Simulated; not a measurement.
Species: the gold ion Au+. Configuration: [Kr] 4d10 4f14 5s1.75 5p6 5d10 5f0.25 (fractional occupations, a model configuration). All-electron calculation, scalar-relativistic Kohn-Sham, PBE, spin-unpolarised, spherical densities, finite nucleus; Fermi nuclear charge, rms radius 5.4371 fm. Program: a radial shooting solver on a logarithmic mesh with Libxc functionals.

Radial electron density D(r) = 4 pi r^2 rho(r):

r (bohr),D(r) (e/bohr)
0.002161,30.40
0.002556,37.56
0.003048,46.29
0.003635,56.19
0.004334,67.00
0.005168,78.24
0.006114,88.64
0.00729,98.26
0.008693,105.4
0.01037,109.2
0.01226,109.1
0.01462,105.7
0.01744,100.7
0.02079,97.25
0.02479,98.89
0.02933,107.3
0.03497,122.3
0.0417,138.4
0.04973,147.8
0.0593,144.6
0.07014,131.7
0.08364,118.1
0.09974,116.4
0.1189,127.7
0.1418,137.6
0.1678,129.5
0.2,103.2
0.2385,79.44
0.2844,76.42
0.3392,86.72
0.4012,88.24
0.4784,71.93
0.5705,48.16
0.6803,31.16
0.8112,23.85
0.9596,20.79
1.144,17.08
1.364,12.30
1.627,7.778
1.94,4.402
2.295,2.307
2.737,1.029
3.263,0.3888
3.891,0.1199
4.603,0.03262
5.489,0.01066
6.546,0.01061
7.805,0.01663
9.307,0.02381
11.01,0.02795
13.13,0.02399
15.65,0.01357
18.67,0.005125
22.26,0.001176
26.33,0.0001675

D(r) has 5 maxima, at r = 0.0112, 0.0522, 0.144, 0.376, 11.4 bohr, and minima at 0.0218, 0.0928, 0.267, 5.95 bohr, inside which lie 1.89, 10.98, 30.06, 77.76 electrons.

Time and hardware: the calculation behind this took 0.19 s of wall time on one thread (processor not recorded).
